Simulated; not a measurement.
Results of a calculation; reference values are marked as such.
Kinetic energies: the exact non-interacting value of the Kohn-Sham orbitals and orbital-free approximations, in hartree. Species: He [He]; Mg [Ne] 3s2. Level of theory: non-relativistic Kohn-Sham, r2SCAN, spin-polarised, spherical densities, point nucleus; meta-GGA in the generalised Kohn-Sham scheme (a radial shooting solver on a logarithmic mesh with Libxc functionals). Every spin shell is full or empty, so the densities are truly spherical. Functionals are evaluated on that one density, not self-consistently.

functional,He,Mg
exact,2.87260,199.691
Thomas-Fermi,2.5581,183.96
von Weizsacker,2.8726,132.40
TF + vW/9,2.8773,198.67
TF + vW/5,3.1326,210.44
LC94,2.8679,199.93
revAPBEK,2.8912,201.06
Pearson,2.7396,195.78
LKT,4.5732,267.97
PG1,4.3534,255.50
Ernzerhof,2.9720,200.19

Time and hardware: of two timed runs behind this, the shorter needed 0.12 s of wall time and the longer 0.2 s, on one thread of Arm Neoverse N1. The hosts were shared with other jobs, which can slow a run.
